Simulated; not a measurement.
Input:
A basis named .json is the Basis Set Exchange file of that set.

Input:
```yaml
crystal:
  periodic: [false, false, false]
  atoms:
    - {symbol: F, position_ang: [-0.09768840, 1.54178301, -0.47024977]}
    - {symbol: C, position_ang: [-0.05232106, 0.63237285, 0.54410165]}
    - {symbol: Cl, position_ang: [1.58947801, -0.41334469, 0.05430423]}
    - {symbol: Cl, position_ang: [-1.51929437, -0.62608379, 0.00261565]}
basis:
  gaussian:
    orbitals: cc-pV_Q+d_Z.json
hamiltonian:
  xc: pbe
total_charge: -1
magnetization: {spin_polarized: false}
correlation: {method: rpa, electrons: outside_noble_gas}
```

Question: What final total energy does it print?

Answer: -1057.72989 Eh (RPA@PBE/cc-pV(Q+d)Z). The basis has 238 functions.
